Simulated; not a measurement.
Reactions of AlB₂H₇OSi, SMILES `B[SiH2][B](O)[AlH2]`.

Gas-phase electronic energies from the program, PBE0-D4/def2-TZVP geometries. CCSD(T)/CBS adds triple-zeta CCSD(T) − MP2 to the extrapolated MP2 energy (def2 sets, frozen cores). This one scheme is used for every species. Each species was taken in one conformer, which may not be the lowest. Close contacts that the SMILES don't draw, and that count in the energies: H···Al 2.01 Å in `[AlH2][S][AlH][SiH3]`; Cl···B 2.22 Å in `B[SiH2]CCl`; Cl···Al 2.60 Å in `O[B]([AlH2])CCl`.

Task: Order these by ΔE at CCSD(T)/CBS, lowest first. (Best estimate.)
A. `B[SiH2][B](O)[AlH2]` + CH₃OH → `B[SiH2]OC` + `O[BH][AlH2]`
B. `B[SiH2][B](O)[AlH2]` + `[SiH3][AlH][SH]` → `[AlH2][S][AlH][SiH3]` + `B[SiH2]BO`
C. `B[SiH2][B](O)[AlH2]` + `O=CCCl` → `B[SiH2]C=O` + `O[B]([AlH2])CCl`
D. `B[SiH2][B](O)[AlH2]` + `ClCCCl` → `B[SiH2]CCl` + `O[B]([AlH2])CCl`

Result: B (-41.9 kcal/mol), A (-24.9 kcal/mol), D (-16.1 kcal/mol), C (-10.5 kcal/mol).

Largest T1 diagnostic: 0.020, for `B[SiH2][B](O)[AlH2]`.

Wall times of runs on species here: PBE0-D4/def2-TZVP vibrational analysis (9 runs), 17 s to 4.4 min each. They ran on 2 threads of various AMD EPYC, Arm Neoverse and Intel Xeon processors (where recorded). Some shared hosts; development build.
